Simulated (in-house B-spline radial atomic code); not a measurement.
# KLI/ALDAx excitations of At7+

Method: KLI/ALDAx. Computed with an all-electron radial atomic-structure program (B-spline basis): linear response of the closed shell [Xe] 4f14 5d10 with the adiabatic LDA exchange kernel on the exchange-only KLI potential; scalar-relativistic (spin-free one-electron X2C), finite nucleus, no spin-orbit coupling, no double excitations, S, P, D and F terms only; shells from n = 3 respond. Only terms of natural parity with L up to 3 were computed.

Spin-orbit coupling is strong here, so these LS terms don't match observed levels.

Command:
```bash
python run_td.py task.json out
```
Settings (radii: box in bohr, nucleus in fm):
```
Z                        85
electrons                78
configuration            [Xe] 4f14 5d10
hamiltonian              x2c
method                   kli
box_radius               12.81
rms_radius               5.53912
intervals                100
```

Run time, properties included: 18 s on 1 thread of Arm Neoverse N1, with other jobs on the host.

The lowest states, in the order of their Tamm-Dancoff energies; the method's threshold (minus the highest occupied level) is 132.96 eV. Labels give the largest channel, * marks a mixed state, and oscillator strengths are full-response dipole values. Semilocal kernels can invert the small singlet-triplet splittings of Rydberg terms. Energies in eV:

```
     state  full response  Tamm-Dancoff  oscillator strength
5d → 6s 3D         28.996        29.018                    -
5d → 6s 1D          30.29         30.33                    -
5d → 6p 3P          47.54         47.57                    -
5d → 6p 3F          47.94         47.96                    -
5d → 6p 1F          48.65         48.66                    -
5d → 6p 1P          49.81         49.91                 1.19
5d → 5f 3P              ?             ?                    -
5d → 5f 3F          65.53         65.55                    -
5d → 5f 1F          67.49         67.54                    -
5d → 6d 3S          69.74         69.78                    -
5d → 6d 3D              ?             ?                    -
5d → 6d 1D          71.49         71.51                    -
5d → 6d 1S          75.49         75.95                    -
5d → 5f 1P          75.86         77.05                 7.21
5d → 7s 3D          77.10         77.11                    -
5d → 7s 1D          77.37         77.38                    -
```

Q: Where does 5d → 6d 3D lie?

A: At 70.89 eV in full response, 70.90 eV in Tamm-Dancoff.

Q: Where does 5d → 5f 3P lie?

A: At 64.40 eV in full response, 64.45 eV in Tamm-Dancoff.

Q: How large is the singlet-triplet splitting of 5d → 6s (D terms) in Tamm-Dancoff?

A: 1.32 eV, from the unrounded values.

Q: What polarisabilities and dispersion coefficient does the method give?

A: Dipole 1.811 bohr³, quadrupole 3.13 bohr⁵, C6 7.349 hartree·bohr⁶ for two such species.
